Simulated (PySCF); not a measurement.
Isomers of C5H12N2. The calculation used PySCF, TDDFT PBE0/def2-SVPD, vertical, gas phase, core orbitals frozen in the response. Geometries: GFN2-xTB; one conformer of each isolated species. Triplets are in the Tamm–Dancoff approximation.

Question: Rank by computed LUMO energy, lowest first.
A. `C[C@@H](NC)/C=N\C`
B. `CCNNC1CC1`
C. `C[C@@]1(N)CCNC1`
D. `N(CC)(N)C1CC1`

Answer: A (0.04 eV), C (0.54 eV), B (0.70 eV), D (0.87 eV).

| SMILES | LUMO (eV) | gap (eV) | S1 (eV) | first f ≥ 0.01 (nm) | α (au) | f (S1) | S1 mainly |
| --- | --- | --- | --- | --- | --- | --- | --- |
| C/N=C\[C@@H](C)NC | 0.04 | 6.54 | 4.75 | 181 | 79.3 | 0.001 | H→L (81%) |
| C[C@@]1(N)CCNC1 | 0.54 | 7.06 | 5.93 | 198 | 74.7 | 0.003 | H→L (86%) |
| CCNNC1CC1 | 0.70 | 6.84 | 5.59 | 222 | 78.5 | 0.014 | H→L (96%) |
| CCN(N)C1CC1 | 0.87 | 7.29 | 6.14 | 202 | 77.6 | 0.054 | H→L (91%) |

H and L stand for HOMO and LUMO.

- `C/N=C\[C@@H](C)NC`: Löwdin shares by element: HOMO nitrogen 56%, carbon 17% or more (atoms not listed hold the other 28%); LUMO carbon 42% or more, nitrogen 31% or more (atoms not listed hold the other 27%).
- `C[C@@]1(N)CCNC1`: Löwdin shares by element: HOMO nitrogen 56% or more, carbon 21% or more (atoms not listed hold the other 23%); LUMO carbon 30% or more, hydrogen 8% or more (atoms not listed hold the other 62%).
- `CCNNC1CC1`: Löwdin shares by element: HOMO nitrogen 60%, carbon 18% or more (atoms not listed hold the other 22%); LUMO hydrogen 30% or more, carbon 21% or more (atoms not listed hold the other 49%).
- `CCN(N)C1CC1`: Löwdin shares by element: HOMO nitrogen 67%, carbon 14% or more (atoms not listed hold the other 20%); LUMO hydrogen 36% or more, carbon 12% or more (atoms not listed hold the other 52%).

Time and hardware: 4 timed runs behind this (TDDFT PBE0/def2-SVPD; inputs of 19 atoms) needed 47 to 84 s of wall time each, on one thread of Arm Neoverse V1 or Arm Neoverse V2 (where recorded). Some hosts were shared with other jobs, which can slow a run.
